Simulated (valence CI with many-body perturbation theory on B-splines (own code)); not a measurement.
**Which ion has this spectrum?**

A relativistic CI+MBPT calculation for an atom or ion with 33 electrons gives these levels (eV):

```tsv
J	Parity	E	g
3/2	odd	0.0	1.32
3/2	even	311.2	0.78
5/2	even	519.4	1.19
5/2	odd	848.6	0.84
7/2	odd	916.1	1.13
3/2	odd	1104.4	1.45
5/2	odd	1113.2	1.18
1/2	odd	1126.2	0.64
5/2	even	1325.0	1.45
1/2	even	1353.3	1.99
3/2	even	1354.7	1.18
5/2	even	1412.7	0.96
3/2	even	1414.8	0.88
1/2	even	1415.0	0.19
```

The energies are calculated, and their last digits are not significant.

(1) Which is it?
A. Cn79+
B. Lv83+
C. Mc82+
D. Fl81+

Results:

(1) C. Mc82+, ground level (4s^2 4p1/2^2 4p3/2) J=3/2.

Timing: the calculation behind this took 3.9 min of wall time on one thread of Arm Neoverse V1. The host was shared, so the time is rough.
